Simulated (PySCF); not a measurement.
PySCF input for CCl2F, SMILES Cl[C](F)Cl (connectivity only; charge and spin as stated), charge +1, multiplicity 1, B3LYP/def2-TZVPD. Coordinates come from a B3LYP-D3(BJ)/def2-SVP optimisation. The spin state was assumed, not searched. The isomer is the one that the SMILES or the coordinates give; other isomers of the formula were not compared.

```python
import numpy as np
from pyscf import gto, scf, dft, lo
from pyscf.data import radii
from pyscf.prop.polarizability import rks as pol

mol = gto.M(
    atom='''
    F     0.00000000   -0.00000000    1.56830062
    C     0.00000000    0.00000000    0.30297096
    Cl    0.00000000    1.45174462   -0.46860386
    Cl    0.00000000   -1.45174461   -0.46860386
    ''',
    basis='def2-TZVPD',
    charge=1,
    spin=0,
    symmetry=True,
    max_memory=1600,
    verbose=4,
)
mf = dft.RKS(mol, xc='b3lyp').density_fit(auxbasis='def2-universal-jkfit')
mf.grids.level = 3
mf.conv_tol = 1e-10
mf.max_cycle = 100
mf.kernel()
mf.analyze()

# [left out here: the lines that compute and print the populations, bond orders and multipoles]
```

Output:

```
PySCF version 2.14.0

[INPUT] verbose = 4
[INPUT] num. atoms = 4
[INPUT] num. electrons = 48
[INPUT] charge = 1
[INPUT] spin (= nelec alpha-beta = 2S) = 0
[INPUT] symmetry True subgroup None
[INPUT] Mole.unit = angstrom
[INPUT] Symbol           X                Y                Z      unit          X                Y                Z       unit  Magmom
[INPUT]  1 F      0.000000000000   0.000000000000   1.568300620000 AA    0.000000000000   0.000000000000   2.963658652786 Bohr   0.0
[INPUT]  2 C      0.000000000000   0.000000000000   0.302970960000 AA    0.000000000000   0.000000000000   0.572532138097 Bohr   0.0
[INPUT]  3 Cl     0.000000000000   1.451744620000  -0.468603860000 AA    0.000000000000   2.743399734611  -0.885532956314 Bohr   0.0
[INPUT]  4 Cl     0.000000000000  -1.451744610000  -0.468603860000 AA    0.000000000000  -2.743399715714  -0.885532956314 Bohr   0.0

nuclear repulsion = 205.655240145411
point group symmetry = C2v
symmetry origin: [0.00000000e+00 6.55619261e-09 3.85658402e-09]
symmetry axis x: [-1. -0. -0.]
symmetry axis y: [ 0.00000000e+00  1.00000000e+00 -1.91938657e-09]
symmetry axis z: [0.00000000e+00 1.91938657e-09 1.00000000e+00]
num. orbitals of irrep A1 = 66
num. orbitals of irrep A2 = 23
num. orbitals of irrep B1 = 32
num. orbitals of irrep B2 = 48
number of shells = 59
number of NR pGTOs = 251
number of NR cGTOs = 169
basis = def2-TZVPD
ecp = {}


******** <class 'pyscf.df.df_jk.DFSymAdaptedRKS'> ********
method = DFSymAdaptedRKS
initial guess = minao
damping factor = 0
level_shift factor = 0
DIIS = <class 'pyscf.scf.diis.CDIIS'>
diis_start_cycle = 1
diis_space = 8
diis_damp = 0
SCF conv_tol = 1e-10
SCF conv_tol_grad = None
SCF max_cycles = 100
direct_scf = False
XC library pyscf.dft.libxc version 7.1.2
    S. Lehtola, C. Steigemann, M. J. T. Oliveira, and M. A. L. Marques,  SoftwareX 7, 1–5 (2018)
XC functionals = b3lyp
    P. J. Stephens, F. J. Devlin, C. F. Chabalowski, and M. J. Frisch,  J. Phys. Chem. 98, 11623 (1994)
[...]
MO #92 (A1 #38), energy= 1.16116210958659 occ= 0
MO #93 (B1 #17), energy= 1.27272104120356 occ= 0
MO #94 (A1 #39), energy= 1.47852237799755 occ= 0
MO #95 (B1 #18), energy= 1.6027375755012 occ= 0
MO #96 (A2 #12), energy= 1.61126021214891 occ= 0
MO #97 (B2 #28), energy= 1.61157044046933 occ= 0
MO #98 (B1 #19), energy= 1.62616191393323 occ= 0
MO #99 (A1 #40), energy= 1.62807396662319 occ= 0
MO #100 (B2 #29), energy= 1.62949198832884 occ= 0
MO #101 (A1 #41), energy= 1.64565414312241 occ= 0
MO #102 (A2 #13), energy= 1.64638546060841 occ= 0
MO #103 (B2 #30), energy= 1.6482928021432 occ= 0
MO #104 (B2 #31), energy= 1.67130379764177 occ= 0
MO #105 (A1 #42), energy= 1.67665720367136 occ= 0
MO #106 (B1 #20), energy= 1.68807878926082 occ= 0
MO #107 (A2 #14), energy= 1.73323614219544 occ= 0
MO #108 (A2 #15), energy= 1.79340153313201 occ= 0
MO #109 (B1 #21), energy= 1.79496985064731 occ= 0
MO #110 (A1 #43), energy= 1.7985158588157 occ= 0
MO #111 (B2 #32), energy= 1.80189429709793 occ= 0
MO #112 (A1 #44), energy= 1.80809339858123 occ= 0
MO #113 (A2 #16), energy= 1.88477762107343 occ= 0
MO #114 (B2 #33), energy= 1.90244368070466 occ= 0
MO #115 (B2 #34), energy= 1.97426113027527 occ= 0
MO #116 (B1 #22), energy= 1.97960682186088 occ= 0
MO #117 (A1 #45), energy= 2.06525460399052 occ= 0
MO #118 (A1 #46), energy= 2.1392570416414 occ= 0
MO #119 (B1 #23), energy= 2.14209760972867 occ= 0
MO #120 (B2 #35), energy= 2.14335757778739 occ= 0
MO #121 (A2 #17), energy= 2.15602341675364 occ= 0
MO #122 (A1 #47), energy= 2.16523339736461 occ= 0
MO #123 (B2 #36), energy= 2.20455126843155 occ= 0
MO #124 (B1 #24), energy= 2.26786975262377 occ= 0
MO #125 (A1 #48), energy= 2.27381620384611 occ= 0
MO #126 (A2 #18), energy= 2.34134017467533 occ= 0
MO #127 (A1 #49), energy= 2.40513591873047 occ= 0
MO #128 (B2 #37), energy= 2.5909234476697 occ= 0
MO #129 (A1 #50), energy= 2.72923726228271 occ= 0
MO #130 (B2 #38), energy= 2.78852239937641 occ= 0
MO #131 (A2 #19), energy= 2.81838439108033 occ= 0
MO #132 (B1 #25), energy= 2.85042297925439 occ= 0
MO #133 (A1 #51), energy= 2.8759893530442 occ= 0
MO #134 (B1 #26), energy= 2.95491167428287 occ= 0
MO #135 (A1 #52), energy= 2.98972415845293 occ= 0
MO #136 (A1 #53), energy= 3.1947524196416 occ= 0
MO #137 (A2 #20), energy= 3.22367447921418 occ= 0
MO #138 (B2 #39), energy= 3.22452305815704 occ= 0
MO #139 (B1 #27), energy= 3.25506964401974 occ= 0
MO #140 (B2 #40), energy= 3.37075780079152 occ= 0
MO #141 (A1 #54), energy= 3.51471931825149 occ= 0
MO #142 (B1 #28), energy= 3.5472530673241 occ= 0
MO #143 (B2 #41), energy= 3.78216691281455 occ= 0
MO #144 (A1 #55), energy= 3.82297522846921 occ= 0
MO #145 (B2 #42), energy= 3.82540588525183 occ= 0
MO #146 (A1 #56), energy= 4.00411414737228 occ= 0
MO #147 (A1 #57), energy= 5.07866912122893 occ= 0
MO #148 (B2 #43), energy= 6.5418429737655 occ= 0
MO #149 (B1 #29), energy= 6.54269449337253 occ= 0
MO #150 (A2 #21), energy= 6.69478586073749 occ= 0
MO #151 (A1 #58), energy= 6.73737501441136 occ= 0
MO #152 (B1 #30), energy= 7.04912969611639 occ= 0
MO #153 (B2 #44), energy= 7.15560906903103 occ= 0
MO #154 (A1 #59), energy= 7.1827178373401 occ= 0
MO #155 (A2 #22), energy= 8.1758997358298 occ= 0
MO #156 (A1 #60), energy= 8.22567955646132 occ= 0
MO #157 (B1 #31), energy= 8.49185575659426 occ= 0
MO #158 (B2 #45), energy= 8.60284122269737 occ= 0
MO #159 (A1 #61), energy= 8.93059909165395 occ= 0
MO #160 (B1 #32), energy= 10.5518981403352 occ= 0
MO #161 (B2 #46), energy= 10.5920970852789 occ= 0
MO #162 (A2 #23), energy= 10.601881254074 occ= 0
MO #163 (A1 #62), energy= 10.7404374120201 occ= 0
MO #164 (B2 #47), energy= 10.9615178369338 occ= 0
MO #165 (A1 #63), energy= 11.1608060281096 occ= 0
MO #166 (A1 #64), energy= 22.0081147250771 occ= 0
MO #167 (A1 #65), energy= 25.9112312110938 occ= 0
MO #168 (B2 #48), energy= 26.1428942811677 occ= 0
MO #169 (A1 #66), energy= 57.0260946692379 occ= 0
 ** Mulliken pop on meta-lowdin orthogonal AOs  **
 ** Mulliken pop  **
pop of  0 F 1s            1.99996
pop of  0 F 2s            1.80650
pop of  0 F 3s            0.00441
pop of  0 F 4s            0.00055
pop of  0 F 5s            0.00077
pop of  0 F 6s            0.00086
pop of  0 F 2px           1.78376
pop of  0 F 2py           1.92290
pop of  0 F 2pz           1.51617
pop of  0 F 3px           0.00395
pop of  0 F 3py           0.00659
pop of  0 F 3pz           0.00243
pop of  0 F 4px           0.00047
pop of  0 F 4py           0.00039
pop of  0 F 4pz           0.00053
pop of  0 F 5px           0.00013
pop of  0 F 5py           0.00038
pop of  0 F 5pz           0.00081
pop of  0 F 3dxy          0.00007
pop of  0 F 3dyz          0.00267
pop of  0 F 3dz^2         0.00793
pop of  0 F 3dxz          0.00283
pop of  0 F 3dx2-y2       0.00005
pop of  0 F 4dxy          0.00009
pop of  0 F 4dyz          0.00078
pop of  0 F 4dz^2         0.00216
pop of  0 F 4dxz          0.00030
pop of  0 F 4dx2-y2       0.00004
pop of  0 F 5dxy          0.00007
pop of  0 F 5dyz          0.00019
pop of  0 F 5dz^2         0.00056
pop of  0 F 5dxz          0.00004
pop of  0 F 5dx2-y2       0.00006
pop of  0 F 4f-3          0.00000
pop of  0 F 4f-2          0.00000
pop of  0 F 4f-1          0.00011
pop of  0 F 4f+0          0.00038
pop of  0 F 4f+1          0.00012
pop of  0 F 4f+2          0.00000
pop of  0 F 4f+3          0.00000
pop of  1 C 1s            1.99991
pop of  1 C 2s            0.97895
pop of  1 C 3s            0.01044
pop of  1 C 4s            0.00112
pop of  1 C 5s            0.00048
pop of  1 C 6s            0.00072
pop of  1 C 2px           0.77412
pop of  1 C 2py           0.97789
pop of  1 C 2pz           0.79479
pop of  1 C 3px           0.00424
pop of  1 C 3py           0.00845
pop of  1 C 3pz           0.00967
pop of  1 C 4px           0.00136
pop of  1 C 4py           0.00122
pop of  1 C 4pz           0.00328
pop of  1 C 3dxy          0.00423
pop of  1 C 3dyz          0.00816
pop of  1 C 3dz^2         0.00427
pop of  1 C 3dxz          0.00552
pop of  1 C 3dx2-y2       0.00508
pop of  1 C 4dxy          0.00019
pop of  1 C 4dyz          0.00124
pop of  1 C 4dz^2         0.00055
pop of  1 C 4dxz          0.00059
pop of  1 C 4dx2-y2       0.00037
pop of  1 C 5dxy          0.00189
pop of  1 C 5dyz          0.00106
pop of  1 C 5dz^2         0.00135
pop of  1 C 5dxz          0.00103
pop of  1 C 5dx2-y2       0.00065
pop of  1 C 4f-3          0.00151
pop of  1 C 4f-2          0.00012
pop of  1 C 4f-1          0.00053
pop of  1 C 4f+0          0.00157
pop of  1 C 4f+1          0.00042
pop of  1 C 4f+2          0.00207
pop of  1 C 4f+3          0.00102
pop of  2 Cl 1s           1.99999
pop of  2 Cl 2s           1.99967
pop of  2 Cl 3s           1.84655
pop of  2 Cl 4s           0.00441
pop of  2 Cl 5s           0.00103
pop of  2 Cl 6s           0.00063
pop of  2 Cl 2px          1.99992
pop of  2 Cl 2py          1.99989
pop of  2 Cl 2pz          1.99992
pop of  2 Cl 3px          1.69207
pop of  2 Cl 3py          1.30002
pop of  2 Cl 3pz          1.75815
pop of  2 Cl 4px          0.00594
pop of  2 Cl 4py          0.00961
pop of  2 Cl 4pz          0.00715
pop of  2 Cl 5px          0.00016
pop of  2 Cl 5py          0.00117
pop of  2 Cl 5pz          0.00050
pop of  2 Cl 6px          0.00008
pop of  2 Cl 6py          0.00013
pop of  2 Cl 6pz          0.00028
pop of  2 Cl 7px          0.00003
pop of  2 Cl 7py          0.00006
pop of  2 Cl 7pz          0.00010
pop of  2 Cl 3dxy         0.00570
pop of  2 Cl 3dyz         0.00937
pop of  2 Cl 3dz^2        0.00264
pop of  2 Cl 3dxz         0.00145
pop of  2 Cl 3dx2-y2      0.00728
pop of  2 Cl 4dxy         0.00054
pop of  2 Cl 4dyz         0.00064
pop of  2 Cl 4dz^2        0.00096
pop of  2 Cl 4dxz         0.00019
pop of  2 Cl 4dx2-y2      0.00041
pop of  2 Cl 5dxy         0.00013
pop of  2 Cl 5dyz         0.00052
pop of  2 Cl 5dz^2        0.00022
pop of  2 Cl 5dxz         0.00007
pop of  2 Cl 5dx2-y2      0.00051
pop of  2 Cl 4f-3         0.00027
pop of  2 Cl 4f-2         0.00020
pop of  2 Cl 4f-1         0.00035
pop of  2 Cl 4f+0         0.00028
pop of  2 Cl 4f+1         0.00001
pop of  2 Cl 4f+2         0.00051
pop of  2 Cl 4f+3         0.00023
pop of  3 Cl 1s           1.99999
pop of  3 Cl 2s           1.99967
pop of  3 Cl 3s           1.84655
pop of  3 Cl 4s           0.00441
pop of  3 Cl 5s           0.00103
pop of  3 Cl 6s           0.00063
pop of  3 Cl 2px          1.99992
pop of  3 Cl 2py          1.99989
pop of  3 Cl 2pz          1.99992
pop of  3 Cl 3px          1.69207
pop of  3 Cl 3py          1.30002
pop of  3 Cl 3pz          1.75815
pop of  3 Cl 4px          0.00594
pop of  3 Cl 4py          0.00961
pop of  3 Cl 4pz          0.00715
pop of  3 Cl 5px          0.00016
pop of  3 Cl 5py          0.00117
pop of  3 Cl 5pz          0.00050
pop of  3 Cl 6px          0.00008
pop of  3 Cl 6py          0.00013
pop of  3 Cl 6pz          0.00028
pop of  3 Cl 7px          0.00003
pop of  3 Cl 7py          0.00006
pop of  3 Cl 7pz          0.00010
pop of  3 Cl 3dxy         0.00570
pop of  3 Cl 3dyz         0.00937
pop of  3 Cl 3dz^2        0.00264
pop of  3 Cl 3dxz         0.00145
pop of  3 Cl 3dx2-y2      0.00728
pop of  3 Cl 4dxy         0.00054
pop of  3 Cl 4dyz         0.00064
pop of  3 Cl 4dz^2        0.00096
pop of  3 Cl 4dxz         0.00019
pop of  3 Cl 4dx2-y2      0.00041
pop of  3 Cl 5dxy         0.00013
pop of  3 Cl 5dyz         0.00052
pop of  3 Cl 5dz^2        0.00022
pop of  3 Cl 5dxz         0.00007
pop of  3 Cl 5dx2-y2      0.00051
pop of  3 Cl 4f-3         0.00027
pop of  3 Cl 4f-2         0.00020
pop of  3 Cl 4f-1         0.00035
pop of  3 Cl 4f+0         0.00028
pop of  3 Cl 4f+1         0.00001
pop of  3 Cl 4f+2         0.00051
pop of  3 Cl 4f+3         0.00023
 [note: PySCF takes these on meta-Lowdin orbitals]
 ** Mulliken atomic charges  **
charge of    0F =     -0.07003
charge of    1C =      0.38992
charge of    2Cl =      0.34005
charge of    3Cl =      0.34005

WARN: System has nonzero charge 1; the dipole moment is origin-dependent.
Location of origin: [0. 0. 0.]

Dipole moment(X, Y, Z, Debye):  0.00000,  0.00000, -0.70010
Mulliken charges [-0.028   0.7507  0.1386  0.1386] spin [0. 0. 0. 0.]
lowdin charges [ 0.1564 -1.1437  0.9936  0.9936] spin [0. 0. 0. 0.]
meta_lowdin charges [-0.07    0.3899  0.3401  0.3401] spin [0. 0. 0. 0.]
IAO charges [-0.0901  0.3685  0.3608  0.3608] spin [0. 0. 0. 0.]
bond order F1-C2: Mayer 1.257, Wiberg (Lowdin) 2.350
bond order F1-Cl3: Mayer 0.056, Wiberg (Lowdin) 0.423
bond order C2-Cl3: Mayer 1.289, Wiberg (Lowdin) 2.389
bond order F1-Cl4: Mayer 0.056, Wiberg (Lowdin) 0.423
bond order C2-Cl4: Mayer 1.289, Wiberg (Lowdin) 2.389
bond order Cl3-Cl4: Mayer 0.128, Wiberg (Lowdin) 0.449
dipole / D [ 0.      0.     -0.7001] traceless quadrupole (Buckingham) / D A [[-5.5265  0.      0.    ]
 [ 0.      9.0076 -0.    ]
 [ 0.     -0.     -3.4811]]
ESP charges [0.1445 0.0433 0.4061 0.4061]
Isotropic polarizability 37.5953896001
Polarizability anisotropy 24.1821265284
```

The calculation finished and met its thresholds.

Cost: roughly 29 core-seconds.
